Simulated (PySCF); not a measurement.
Level of theory: PySCF with PBE-D3(BJ)/def2-TZVP // PBE0-D3(BJ)/def2-TZVP. All species are isolated molecules in the gas phase. 

Reference species (SMILES): `[SiH3][C][SiH3]` (neutral, multiplicity 3).

```json
{
 "dipole_moment": "0.00 D",
 "highest_occupied_spin_orbital": "-5.90 eV"
}
```

After one change: the dipole moment increases by 3.00 D; the highest occupied spin orbital drops to -6.05 eV.

Problem. Name the change that produced these shifts. The new species is one of these.
(A) `[C-]#[N+][C][SiH3]`
(B) `O=C[C][SiH3]`
(C) `N#C[C][SiH3]`
(D) `[AlH2][C][SiH3]`

Solution. B, `O=C[C][SiH3]`
